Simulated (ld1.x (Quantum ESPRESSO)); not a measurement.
## Wu–Cohen TM semilocal dataset for beryllium (Be), scalar-relativistic all-electron reference.

* Element: Be (Z = 4)
* Generator: ld1.x (Quantum ESPRESSO) 7.5
* Type: norm-conserving Troullier–Martins (semilocal form)
* Functional: Wu–Cohen
* Relativity: scalar-relativistic
* Frozen core: none
* Valence charge: 4
* Reference configuration: 1s2 2s2 2p0
* Partial waves: 2p (bound, empty): rc 4.05 bohr; 3d channel at 0.15 Ry: rc 3.55 bohr; 1s (bound): rc 0.35 bohr
* Local potential: the s channel
* Core correction: none

Occupied shells without a wave of their own: 2s. They enter only through the test configuration that unscreens the potential.

All-electron outer shells of the reference configuration (Wu–Cohen, scalar-relativistic, ld1.x):

```json
{"shell": "1s", "level (eV)": "-105.90", "outermost node (bohr)": "–", "outermost maximum (bohr)": "0.27"}
{"shell": "2s", "level (eV)": "-5.55", "outermost node (bohr)": "0.60", "outermost maximum (bohr)": "2.07"}
{"shell": "2p", "level (eV)": "-1.95", "outermost node (bohr)": "–", "outermost maximum (bohr)": "2.34"}
```

What the tests gave:

```
Ghost test               : no extra level below or beside the all-electron valence levels (p, d, s tested); the semilocal form is local in each channel, so this says nothing of the separable form that plane-wave codes build from it (spherical-Bessel basis up to 400 Ry, 20 bohr box)
Largest excitation error : -187 meV (all-electron minus pseudo) for 1s2 2s0 2p1, out of 7 test configurations
```

Generation and tests took about 0.84 s on one core of a shared server CPU.
